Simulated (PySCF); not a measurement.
The PySCF input:
```python
from pyscf import gto, scf, cc

mol = gto.Mole()
mol.atom = '''
    C    -0.01011930    0.88481522   -0.03777061
    C     0.76315111   -0.35067630    0.05689274
    C    -0.75522711   -0.36829202    0.05102229
    H    -0.01634672    1.66492132   -0.76796371
    H     1.31462689   -0.70645278   -0.80771786
    H     1.25200813   -0.59394256    0.99113267
    H    -1.24551713   -0.62291802    0.98147659
    H    -1.29159938   -0.73668936   -0.81779420
'''
mol.basis = 'sto-3g'
mol.spin = 1
mol.verbose = 4
mol.build()

mf = scf.UHF(mol)
mf.kernel()

mycc = cc.CCSD(mf)
mycc.kernel()
et = mycc.ccsd_t()
print('E(CCSD(T)) = %.10f' % (mycc.e_tot + et))
```

Problem. What does this run give for the SCF-reference HOMO energy, number of basis functions, SCF-reference <S^2>, MP2 correlation energy, SCF-reference Mulliken (on the basis functions themselves) charges in atom order, coupled-cluster correlation energy (without the perturbative part)?

Solution. 
```yaml
SCF-reference HOMO energy: -8.82 eV
number_of_basis_functions: 20
SCF-reference <S^2>: 0.762
MP2 correlation energy: -0.1399 Eh
SCF-reference Mulliken (on the basis functions themselves) charges in atom order: C1 -0.05, C2 -0.15, C3 -0.15, H4 0.07, H5 0.07, H6 0.07, H7 0.07, H8 0.07
coupled-cluster correlation energy (without the perturbative part): -0.1858 Eh
```

These values belong to the state on which the SCF converged, which isn't shown to be the lowest.
